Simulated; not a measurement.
Consider the isomerisation: `CO[SiH2]OC` → `CO[SiH](C)O`.

Gas-phase electronic energies from the program, PBE0-D4/def2-TZVP geometries. CBS: MP2 limit from def2 TZ/QZ plus the TZ coupled-cluster correction, frozen cores. Functionals use def2-TZVPP. Each species was taken in one conformer, which may not be the lowest.

`CO[SiH2]OC`:

Z-matrix (Å, degrees):
```
C
O 1 1.410
H 1 1.095 2 111.2
H 1 1.096 2 111.6 3 121.2
H 1 1.091 2 108.4 3 -119.3
Si 2 1.636 1 123.5 3 -75.6
O 6 1.636 2 113.5 1 66.6
H 6 1.482 2 110.4 1 -50.3
H 6 1.483 2 104.4 1 -173.1
C 7 1.410 6 123.5 2 66.6
H 10 1.095 7 111.2 6 -75.6
H 10 1.091 7 108.4 6 165.1
H 10 1.096 7 111.7 6 45.6
```

`CO[SiH](C)O`:

Z-matrix (Å, degrees):
```
C
O 1 1.406
H 1 1.098 2 111.7
H 1 1.092 2 108.6 3 119.3
H 1 1.096 2 111.3 3 -121.6
Si 2 1.640 1 123.5 3 48.9
O 6 1.648 2 112.4 1 63.2
C 6 1.845 2 106.7 1 -178.4
H 6 1.494 2 108.0 1 -55.4
H 7 0.957 6 117.8 2 -90.8
H 8 1.093 6 110.1 2 -63.8
H 8 1.092 6 110.8 2 176.6
H 8 1.092 6 110.8 2 55.9
```

| level | ΔE (kcal/mol) |
| --- | --- |
| PBE-D4 | -24.8 |
| PBE0-D4 | -25.3 |

What does CCSD(T)/CBS give? (Estimate.)

The calculation gave: -25.5 kcal/mol. The listed levels differ from it by 0.7, 0.2 kcal/mol.

Largest T1 diagnostic among the species: 0.011.

In def2-TZVPP, CCSD(T) changes the Hartree–Fock value by −3.2 kcal/mol (the triples alone add −0.2 kcal/mol) and MP2 changes it by −4.6 kcal/mol.

CCSD(T)/CBS has its own doubt, a few kJ/mol and more with outer-core shells, so smaller differences from it don't rank the levels.

Wall times of runs on species here (13 atoms): PBE0-D4/def2-TZVPP single point (2 runs), 3.3 to 13 s each on 2 to 4 threads, plus one NVIDIA H100 GPU for one of the runs; PBE0-D4/def2-TZVP vibrational analysis, 3.4 min on 4 threads. They ran on AMD EPYC 7R13 or Intel Xeon Platinum 8259CL. The hosts and some GPUs were shared, and the program was a development build.
